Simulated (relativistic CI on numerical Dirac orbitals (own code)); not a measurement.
## Lv⁸⁴⁺: q coefficients and field-shift factors

Computed by Dirac-Coulomb-Breit CI, KLI orbitals optimised for each configuration, derivatives by finite differences, unscaled Slater integrals, QED left out (own radial code, finite nucleus).

CI space (outside the closed core [Ar] 3d10): 4s²4p², 4s²4p4d, 4s4p³, 4s²4d², 4s²4p4f, 4p⁴, 4s4p²4d, 4s²4f². Levels of other configurations are missing.

With x = (α/α₀)² − 1 an excitation energy changes as ω = ω₀ + qx; K = 2q/ω₀ is the relative enhancement. Terms are leading LS components, so labels can repeat. The field-shift factor is F = δν/δ⟨r²⟩ for the transition from the lowest level.

Lowest level 4s²4p² ³P0.

```tsv
Level	ω₀ (cm⁻¹)	q (cm⁻¹)	K	F (GHz/fm²)
4s²4p² ³P1	9491121	1.777e+07	3.75	-46700
4s²4p² ¹D2	9547239	1.774e+07	3.72	-46600
4s4p³ ³P°2	11325436	1.779e+07	3.14	-177000
4s4p³ ¹P°1	11537891	1.774e+07	3.08	-169000
4s²4p4d ³F°2	12023927	1.8e+07	2.99	-46000
4s²4p4d ³D°1	12338817	1.794e+07	2.91	-53200
4s²4p4d ³P°2	13815499	1.976e+07	2.86	-45800
4s²4p4d ³F°3	13837967	1.977e+07	2.86	-45100
4s4p²4d ³D1	13863225	1.804e+07	2.6	-177000
4s4p²4d ³D2	13930816	1.804e+07	2.59	-177000
4s4p²4d ³D3	15613481	1.981e+07	2.54	-174000
4s4p²4d ³D2	15742334	1.979e+07	2.51	-175000
4s²4p4f ³G3	16420931	1.973e+07	2.4	-44400
4s²4p4f ³F2	16531407	1.979e+07	2.39	-45300
4s²4p4f ³D3	17015976	2.024e+07	2.38	-45600
4s²4p4f ³G4	17022105	2.026e+07	2.38	-44000
4s²4p² ³P2	19097650	3.555e+07	3.72	-94200
4s²4p² ¹S0	19235160	3.556e+07	3.7	-94200
4s4p³ ³D°2	20724735	3.553e+07	3.43	-222000
4s4p³ ³D°3	20879390	3.553e+07	3.4	-222000
4s4p³ ³P°0	20955552	3.551e+07	3.39	-217000
4s4p³ ¹D°2	21100414	3.548e+07	3.36	-214000
4s4p³ ³P°1	21101774	3.552e+07	3.37	-218000
```

At this charge energies of transitions that change n are usually good to better than 1 %, and those within a shell (Δn = 0) to a few per cent.
